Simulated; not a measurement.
Values are calculated unless marked as measured or tabulated.
Species: Cm2+. Configuration: [Rn] 5f8. Level of theory: scalar-relativistic Kohn-Sham, r2SCAN, spin-unpolarised, spherical densities, finite nucleus; meta-GGA in the generalised Kohn-Sham scheme; Fermi nuclear charge, rms radius 5.8153 fm (a radial shooting solver on a logarithmic mesh with Libxc functionals).

Normalised radial functions P(r) = r R(r), r in bohr:

```
   r/bohr * 7s (the largest magnitude, 0.638, reaches the edge; | marks zero)
 0.002168                             | *
 0.002524                             | *
 0.002962                             | *
 0.003476                             | *
 0.004047                             | *
 0.004749                             | *
 0.005573                             | *
  0.00654                             | *
 0.007614                             | *
 0.008935                             | *
  0.01049                             |*
   0.0123                             |*
  0.01432                             *
  0.01681                            *|
  0.01973                           * |
  0.02315                           * |
  0.02695                          *  |
  0.03163                          *  |
  0.03711                          *  |
  0.04321                          *  |
   0.0507                           * |
   0.0595                             *
  0.06982                             | *
  0.08129                             |   *
  0.09539                             |   *
   0.1119                             |   *
   0.1314                             |  *
   0.1529                             *
   0.1795                          *  |
   0.2106                       *     |
   0.2452                       *     |
   0.2877                         *   |
   0.3376                             |*
   0.3962                             |     *
   0.4613                             |        *
   0.5413                             |       *
   0.6352                             |   *
   0.7454                          *  |
   0.8678                    *        |
    1.018               *             |
    1.195                *            |
    1.402                     *       |
    1.633                             |*
    1.916                             |          *
    2.248                             |                  *
    2.618                             |                        *
    3.072                             |                          *
    3.605                             |                        *
     4.23                             |                   *
    4.924                             |              *
    5.779                             |        *
    6.782                             |    *
    7.958                             | *
    9.265                             |*
    10.87                             *
```

7s (empty): eigenvalue -14.069 eV, 6 radial nodes at r = 0.0142, 0.0590, 0.152, 0.331, 0.699, 1.61 bohr, <r> = 3.43 bohr, 90 % of the charge inside 4.90 bohr.

Cost: the calculation behind this took 0.17 s (wall time) on one thread (processor not recorded).
